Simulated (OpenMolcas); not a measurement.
Rn²⁺: effect of the active space

| Quantity | Value |
| --- | --- |
| Program | OpenMolcas 26.06 |
| Method | CASSCF or its RAS form |
| Basis | ANO-RCC-VTZP |
| Scalar Hamiltonian | DKH2, point nucleus |
| Spin-orbit coupling | state interaction with AMFI integrals over the reference wave functions, term energies averaged over their components |

A. 4 electrons in 3 orbitals (6p); 2S+1 = 3 even, 3 roots; 2S+1 = 1 even, 6 roots; cost roughly 6 core-seconds
B. 6 electrons in 4 orbitals (6s 6p); 2S+1 = 3 even, 3 roots; 2S+1 = 1 even, 6 roots; 2S+1 = 3 odd, 3 roots; 2S+1 = 1 odd, 3 roots; cost about 23 core-seconds
C. 6 electrons in 8 orbitals (6s 6p 7s 7p); 2S+1 = 3 even, 3 roots; 2S+1 = 1 even, 6 roots; 2S+1 = 3 odd, 3 roots; 2S+1 = 1 odd, 5 roots; cost about 50 core-seconds
D. 6 electrons in 9 orbitals (RAS2 6s 6p; RAS3 6d, at most 2 electrons); 2S+1 = 3 even, 3 roots; 2S+1 = 1 even, 6 roots; 2S+1 = 3 odd, 3 roots; 2S+1 = 1 odd, 3 roots; cost about 50 core-seconds

Energies in cm-1 above 6s2 6p4 3P2.

```csv
Level,A,B,C,D
6s2 6p4 3P2,0.0,0.0,0.0,0.0
6s2 6p4 3P0 [54 %],12677,10953,10509,11594
6s2 6p4 3P1,26724,26728,26478,26372
6s2 6p4 1D2,35300,35306,35209,34536
6s2 6p4 1S0 [54 %],69506,66835,66508,66920
```

Among A to D the level of the table that moves most is 6s2 6p4 1S0 [54 %], by 3000 cm-1 (lowest in C, highest in A).

Spin-orbit splittings of 6p shells tend to come out small when the coupling is added on scalar orbitals. With the s shell closed, the reference lacks s² → p² mixing (holds for A). The run also gave levels led by 6s2 6p3 7s, which use shells meant for correlation; these and all levels above them are left out (holds for C). The run also gave levels led by 6s2 6p3 6d, which use shells meant for correlation; these and all levels above them are left out (holds for D). Only configurations of the active space appear. Levels that lie high or do not pair safely by name in every column are left out.

A share in square brackets marks a mixed level and gives the weight of the term that names it, the lowest over the columns.
